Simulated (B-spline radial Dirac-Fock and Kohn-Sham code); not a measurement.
**X-ray emission lines of At⁴⁷⁺**

System: At⁴⁷⁺, configuration 1s2 2s2 2p6 3s2 3p6 3d10 4s2 4p6 4d2.

The run's input, task.json:

```json
{"items": [{
  "Z": 85,
  "q": 47,
  "cfg": [[1, 0, 2], [2, 0, 2], [2, 1, 6], [3, 0, 2], [3, 1, 6], [3, 2, 10], [4, 0, 2], [4, 1, 6], [4, 2, 2]],
  "A": 210,
  "rrms": 5.5391,
  "do": ["binding"]
}]}
```

Launch: `python xray_run.py task.json out`

Model: relaxed Dirac-Fock hole states (ΔSCF) with Breit and QED corrections and a finite nucleus. Program: a radial B-spline solver. A line energy is the difference of two single-hole energies; the list is a selection of electric-dipole transitions between resolved j subshells. Correlation and solid-state effects are left out.

```tsv
line	energy (eV)	wavelength (Å)
Kβ2'	95407.0	0.12995
Kβ2''	95213.6	0.13022
Kβ1	92407.4	0.13417
Kβ3	91802.8	0.13505
Kα1	81516.3	0.15210
Kα2	78943.6	0.15705
Lγ3	17171.0	0.72206
Lγ2	16977.5	0.73028
Lγ5	16124.0	0.76894
Lβ3	14171.4	0.87489
Lβ1	13955.8	0.88840
Lβ4	13566.7	0.91388
```

Values without a named source are computed, but for edge energies of neutral atoms, which are taken from tables.
